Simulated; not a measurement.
Charge is removed step by step from the 3p down level of Fm+, starting from [Ne] 3s2 3p(up 3, down 3) 3d10 4s2 4p6 4d10 4f14 5s2 5p6 5d10 5f12 6s2 6p6 7s1. Method: scalar-relativistic Kohn-Sham, PBEsol, spin-polarised, spherical densities, point nucleus; open shells are filled with parallel spins first (spin-orbit coupling, left out, can overturn this in heavy ions); computed with a radial shooting solver on a logarithmic mesh with Libxc functionals.

removed (e)	E - E(0) (eV)	eigenvalue (eV)	E minus straight line (eV)
0	0.000	-5668.7	0.000
0.125	707.44	-5679.9	-4.976
0.25	1416.3	-5691.2	-8.543
0.375	2126.5	-5702.5	-10.694
0.5	2838.2	-5713.9	-11.423
0.625	3551.3	-5725.4	-10.724
0.75	4265.9	-5736.8	-8.591
0.875	4981.9	-5748.4	-5.018
1	5699.3	-5759.9	0.000

Removing the whole electron costs 5699.3 eV by Delta-SCF, against 5668.7 eV from minus the eigenvalue at the starting occupation. Slater's transition state (half an electron removed) gives 5713.9 eV. Integrating minus the eigenvalue over the occupation (Janak's theorem) gives 5714.0 eV. In this scalar-relativistic scheme the density is built from large components alone, so the theorem holds only approximately. The mean slope of the eigenvalue, de/dn, is 91.3 eV per electron.

Time and hardware: 9 timed runs behind this took 0.38 to 0.39 s of wall time each (median 0.39 s), on one thread (processor not recorded).
